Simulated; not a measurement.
Reactions of C2H6FInS, SMILES `C[CH2][In]([F])[SH]`.

Computed with an electronic-structure code on PBE0-D4/def2-TZVP structures; ΔE is electronic, products minus reactants. CCSD(T)/CBS is the MP2 limit (def2-TZVPP, def2-QZVPP) plus CCSD(T) − MP2 in def2-TZVPP, frozen cores. This one scheme is used for every species. def2 core potentials past Kr. For Ge, In outer-core shells are correlated without core-valence functions, which leaves a few kJ/mol of doubt a bond. Scalar relativity is left out up to krypton. One conformer a species, not always the lowest.

Question: Order these by ΔE at CCSD(T)/CBS, lowest first. (Estimate.)
A. `C[CH2][In]([F])[SH]` + `CCCCCC` → `C[CH2][In]([F])[CH2]C` + `CCCCS`
B. `C[CH2][In]([F])[SH]` + `NB(Cl)CO` → `C[CH2][In]([OH])[SH]` + `NB(Cl)CF`
C. `C[CH2][In]([F])[SH]` + `[NH2][GeH2][SiH2]O` → `C[CH2][In]([NH2])[SH]` + `O[SiH2][GeH2][F]`
D. `C[CH2][In]([F])[SH]` + `CBF` → `[F][In]([F])[SH]` + `CBCC`
E. `C[CH2][In]([F])[SH]` + `COC(O)Cl` → `C[CH2][In]([F])[Cl]` + `COC(O)S`
F. `C[CH2][In]([F])[SH]` + `CB[SiH3]` → `C[CH2][InH][F]` + `CB([SiH3])S`
G. `C[CH2][In]([F])[SH]` + `C[SiH](O)F` → `CCO[SiH](C)F` + `[F][InH][SH]`

Answer: E (-5.3 kcal/mol), F (-2.1 kcal/mol), C (+2.2 kcal/mol), B (+11.5 kcal/mol), G (+15.6 kcal/mol), D (+21.6 kcal/mol), A (+28.3 kcal/mol).

Largest T1 diagnostic: 0.016, for `[F][In]([F])[SH]`.

Wall times of runs on species here: PBE0-D4/def2-TZVP vibrational analysis (14 runs), 33 s to 6.2 min each. They ran on 2 to 4 threads of various AMD EPYC and Arm Neoverse processors (where recorded), plus one NVIDIA H100 GPU for one of the runs. Some shared hosts and GPUs; development build.
